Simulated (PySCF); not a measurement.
## [Cr(CN)6]3-: what the settings change

[Cr(CN)6]3- holds Cr(III), d3, at total charge -3. The structure is a PBE0-D3(BJ)/def2-SVP, IEF-PCM water geometry optimised for multiplicity 4; coordination octahedral, point group Oh, metal–donor distances 2.07 Å.

```
13

Cr    0.0000    0.0000    0.0000
C     0.0000    0.0000    2.0689
N     0.0000    0.0000    3.2370
C     0.0000    0.0000   -2.0689
N     0.0000    0.0000   -3.2370
C     2.0689    0.0000    0.0000
N     3.2370    0.0000    0.0000
C    -2.0689    0.0000    0.0000
N    -3.2370    0.0000    0.0000
C     0.0000    2.0689    0.0000
N     0.0000    3.2370    0.0000
C     0.0000   -2.0689    0.0000
N     0.0000   -3.2370    0.0000
```

Method (PySCF 2.14, density fitting): CASSCF(3,5) with orbitals averaged over all microstates of the shell, strongly contracted NEVPT2 on the averaged canonical orbitals; basis x2c-TZVPall on the metal, x2c-SVPall elsewhere; spin-free X2C; IEF-PCM water; spin-orbit coupling by state interaction with the mean-field operator over all roots.

Base run: NEVPT2 ground state 4A2g, next 2Eg at 16049, then 2T1g at 16796 cm⁻¹, 10Dq(CASSCF) 23817, B(CASSCF) 926, ζ 243 cm⁻¹, g 1.985 1.985 1.985, μeff(300 K) 3.86 μB.

(1) What happens with orbitals averaged over the highest spin alone?

NEVPT2 lifts 4T2g from 24306 to 29707 cm⁻¹; on the d shell alone it tends to overshoot states that fill the eg-type orbitals. An active orbital has only 0.72 squared overlap with the free ion's shell, so the metal shell alone is a small active space here. NEVPT2 on the d shell alone tends to put d–d bands too high for such charged or covalently bound ions.

## Answers

(1) NEVPT2 ground state 4A2g, next 2Eg at 16344, then 2T1g at 17126 cm⁻¹, 10Dq(CASSCF) 23763, B(CASSCF) 960, ζ 251 cm⁻¹, g 1.984 1.984 1.984, μeff(300 K) 3.85 μB.

Of two timed runs behind this (inputs of 13 atoms), the shorter took 32 s of wall time and the longer 38 s, on one thread of Arm Neoverse V2. The hosts were shared with other jobs, which can slow a run.
